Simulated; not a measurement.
Cm+, configuration [Rn] 5f7 7s2. Method: non-relativistic Kohn-Sham, exchange-only B88, spin-polarised, spherical densities, point nucleus; open shells are filled with parallel spins first (spin-orbit coupling, left out, can overturn this in heavy ions); relativity is left out, which matters for an element this heavy; computed with a radial shooting solver on a logarithmic mesh with Libxc functionals.

Radial electron density D(r) = 4 pi r^2 rho(r):

```
   r/bohr * D(r) (the largest magnitude, 180, reaches the edge; | marks zero)
 0.000616 |*
0.0007229 |*
0.0008483 | *
0.0009955 | *
 0.001168 |  *
 0.001371 |   *
 0.001609 |    *
 0.001903 |     *
 0.002233 |       *
 0.002621 |         *
 0.003076 |            *
 0.003609 |               *
 0.004235 |                   *
  0.00497 |                      *
 0.005833 |                          *
 0.006845 |                              *
 0.008032 |                                  *
 0.009426 |                                    *
  0.01106 |                                     *
  0.01298 |                                     *
  0.01523 |                                    *
  0.01788 |                                   *
  0.02098 |                                   *
  0.02482 |                                    *
  0.02912 |                                        *
  0.03417 |                                              *
   0.0401 |                                                   *
  0.04706 |                                                      *
  0.05523 |                                                     *
  0.06481 |                                                 *
  0.07606 |                                               *
  0.08925 |                                               *
   0.1047 |                                                   *
   0.1229 |                                                     *
   0.1442 |                                                 *
   0.1693 |                                         *
   0.1986 |                                    *
   0.2331 |                                    *
   0.2735 |                                        *
   0.3236 |                                     *
   0.3797 |                           *
   0.4456 |                 *
   0.5229 |             *
   0.6137 |             *
   0.7202 |            *
   0.8451 |          *
   0.9918 |      *
    1.164 |    *
    1.366 |   *
    1.603 |  *
    1.881 | *
    2.207 |*
     2.59 |*
     3.04 *
    3.567 *
     4.22 *
    4.952 *
    5.811 *
    6.819 *
    8.002 *
    9.391 *
    11.02 *
```

D(r) has 5 maxima, at r = 0.0119, 0.0486, 0.121, 0.282, 0.649 bohr, and minima at 0.0200, 0.0798, 0.210, 0.562 bohr, inside which lie 1.90, 11.42, 31.14, 62.35 electrons.

Timing: the run behind this took 0.32 s on one thread (processor not recorded).
